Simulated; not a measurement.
Reactions of C6H14S (`CCCCCSC`).

Computed with an electronic-structure code on PBE0-D4/def2-TZVP structures; ΔE is electronic, products minus reactants. CCSD(T)/CBS is the MP2 limit (def2-TZVPP, def2-QZVPP) plus CCSD(T) − MP2 in def2-TZVPP, frozen cores. This one scheme is used for every species, atoms too. For atomizations the MP2-based limit and the directly extrapolated one differ by several kJ/mol either way, and by 10 to 25 for some Ge, Se and Sn compounds, so smaller differences from it don't rank the levels. DFT in def2-TZVPP. No spin–orbit coupling; open shells (•) take unrestricted orbitals. Spin–orbit coupling would lower the free atoms: a little for C, S. def2 core potentials past Kr. For Cd outer-core shells are correlated without core-valence functions, so the limit isn't a true one: a few kJ/mol of doubt a bond, and 10 to 20 or more in all where bonds break to atoms. Scalar relativity is left out up to krypton. Each species was taken in one conformer, which may not be the lowest.

| reaction | CCSD/CBS(def2) (kJ/mol) | r2SCAN-D4 (kJ/mol) | PBE0-D4 (kJ/mol) | CCSD(T)/CBS(def2) (kJ/mol) |
| --- | --- | --- | --- | --- |
| `CCCCCSC` → 6 C• + 14 H• + S• | 8045 | 8162 | 8204 | 8143 |
| `CCCCCSC` + CH₃SH → `CCCCSC` + `CSC` | 2 | -2 | -1 | 1 |
| `CCCCCSC` → `[CH2]` (triplet) + `CCCCCS` | 418 | 408 | 429 | 431 |
| `CCCCCSC` + H₂ → `CCCSC` + `CC` | -65 | -63 | -64 | -60 |
| `CCCCCSC` + H–F → `CCF` + `CCCSC` | 38 | 24 | 32 | 41 |
| `CCCCCSC` + `BC=C` → `B/C=C/CC` + `CCCSC` | -19 | -26 | -25 | -19 |
| `CCCCCSC` + `CC(N)=O` → `CCCCNC(C)=O` + `CSC` | 13 | 12 | 14 | 14 |
| `CCCCCSC` + `[CH3][ZnH]` → `CC[CH2][Zn][CH3]` + `CCSC` | -14 | -15 | -11 | -15 |
| `CCCCCSC` + NH₃ → `CSCCN` + `CCC` | 30 | 26 | 26 | 32 |
| `CCCCCSC` + `[CH3][Cd][CH3]` → `C[CH2][Cd][CH3]` + `CCCCSC` | 18 | 17 | 17 | 18 |

Largest T1 diagnostic: 0.014, for `CC(N)=O`.

Wall-clock times of runs on species here (2 to 21 atoms): PBE0-D4/def2-TZVPP single point (23 runs), 0.05 to 9.5 s each on 2 to 4 threads, plus one NVIDIA H100 GPU for 5 of the runs; PBE0-D4/def2-TZVP vibrational analysis (18 runs), 0.15 s to 4.7 min each on 2 to 4 threads, plus one NVIDIA H100 GPU for one of the runs. They ran on various AMD EPYC, Arm Neoverse and Intel Xeon processors (where recorded). Some hosts and some GPUs were shared, so the times are rough. The program was a development build.
